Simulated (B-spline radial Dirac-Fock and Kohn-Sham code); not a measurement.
**Subshell photoionisation cross sections of Bk⁷⁺ against photon energy**

System: the Bk⁷⁺ ion in the configuration [Rn] 5f4.

Input file task.json (cfg lists n, l and occupation; rrms is the nuclear radius in fm):

```json
{"items": [{
  "Z": 97,
  "q": 7,
  "cfg": [[1, 0, 2], [2, 0, 2], [2, 1, 6], [3, 0, 2], [3, 1, 6], [3, 2, 10], [4, 0, 2], [4, 1, 6], [4, 2, 10], [4, 3, 14], [5, 0, 2], [5, 1, 6], [5, 2, 10], [5, 3, 4], [6, 0, 2], [6, 1, 6]],
  "A": 247,
  "rrms": 5.8153,
  "do": ["binding", "quiet", "photo"],
  "hv": [60, 100, 150, 210.0, 302.0, 375.0, 1253.6, 2984.4, 15000, 17479.3, 26500.0, 30000, 40100.0, 41700.0, 70600.0, 84000.0]
}]}
```

Launch: `python xray_run.py task.json out`

Model: Dirac-Hartree-Slater photoionisation with all multipoles and Dirac-Fock thresholds. Program: an atomic code on a B-spline grid. Values are in kb per electron; a dash marks an energy below the computed threshold. Values for outer subshells far above threshold carry numerical ripple of a few per cent.

```
hν (eV)     2s   2p3/2     4f7/2       5s     5f5/2
    150      –       –         –        –       301
    210      –       –         –        –      16.4
    302      –       –         –        –      24.1
    375      –       –         –        –      38.1
 1253.6      –       –      96.0     7.12      11.2
 2984.4      –       –      8.03     1.99      1.15
  15000      –       –    0.0192    0.119   0.00353
17479.3      –       –    0.0101   0.0892   0.00188
  26500   1.79    2.17   0.00165   0.0389  0.000323
  30000   1.45    1.52  0.000953   0.0300  0.000190
  40100  0.845   0.652  0.000261   0.0164  5.35e-05
  41700  0.783   0.581  0.000219   0.0151  4.50e-05
  70600  0.264   0.118  1.99e-05  0.00474  4.28e-06
  84000  0.180  0.0686  9.03e-06  0.00319  1.97e-06
```

At 84000 eV the multipoles beyond E1 give 3.9 % of 2s, 27.9 % of 2p3/2, 64.6 % of 4f7/2, 6.1 % of 5s, 64.5 % of 5f5/2.
